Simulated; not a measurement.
**Correcting a cheap level on molecular compounds of N**

The vertical ionisation energy (cation less neutral) in eV of 8 molecular compounds of N: x at PBE-D4/def2-TZVPP, y at CCSD(T)/def2-TZVPP. Shapes, held fixed at every level: PBE0-D4/def2-TZVP. Flexible molecules stand in one conformer, not always the lowest. Programs: an electronic-structure code.

| molecule | x (eV) | y (eV) |
| --- | --- | --- |
| C4H11N (N,N-dimethylethylamine) | 8.15 | 8.35 |
| C2H11NSi2 (SMILES C[SiH2]N(C)[SiH3]) | 8.51 | 8.99 |
| C2H9GeN (SMILES CC[NH][GeH3]) | 8.59 | 8.85 |
| C2H7Cl2NSi2 (SMILES C=CN([SiH2]Cl)[SiH2]Cl) | 8.70 | 8.96 |
| C6H16BN (SMILES BN(CC)C(C)(C)C) | 8.91 | 9.21 |
| C2H8BNSi (SMILES BN([SiH3])C=C) | 9.05 | ? |
| C3H14BNSi2 (SMILES BN([SiH2]C)[SiH](C)C) | 9.24 | 10.02 |
| CH8BGeN (SMILES B[N](C)[GeH3]) | 9.64 | 9.95 |

Problem. Fit y = c + s·x to the known rows and predict y for C2H8BNSi.

Solution. 
1. Means of the 7 rows: x = 8.8200, y = 9.190.
2. Σ(Δx)² = 1.4692, Σ(Δx·Δy) = 1.7042, so the slope is 1.7042/1.4692 = 1.16.
3. Intercept: 9.190 − (1.16) × 8.8200 = -1.041. The largest residual of the fit is 0.34.
4. C2H8BNSi: -1.041 + 1.16 × 9.05 = 9.46 eV.

CCSD(T)/def2-TZVPP gives 9.20 eV, so the prediction is off by +0.26 eV, within the largest residual. Uncorrected, PBE-D4/def2-TZVPP misses C2H8BNSi by -0.15 eV, and the other rows by 0.37 on average. The line makes this one worse. Left out in turn, the other rows are missed by 0.22 eV on average. Cations run unrestricted. Relativity is left out for Ge. Outer-core shells of Ge are correlated, in sets that cover them unevenly.

Wall times with 12 to 24 atoms in the input: PBE-D4/def2-TZVPP single point (8 runs), 3 to 9.5 s each on 2 to 4 threads, plus one NVIDIA H100 GPU for 5 of the runs; CCSD(T)/def2-TZVPP single point (8 runs), 3.3 to 43 s each on one NVIDIA H100 GPU, with 2 to 4 threads. They ran on 2 to 4 threads of AMD EPYC 7R13 (where recorded), plus one NVIDIA H100 GPU for 13 of the runs. Each time covers all that its run computed. Some hosts and some GPUs were shared, so the times are rough. The program was a development build.
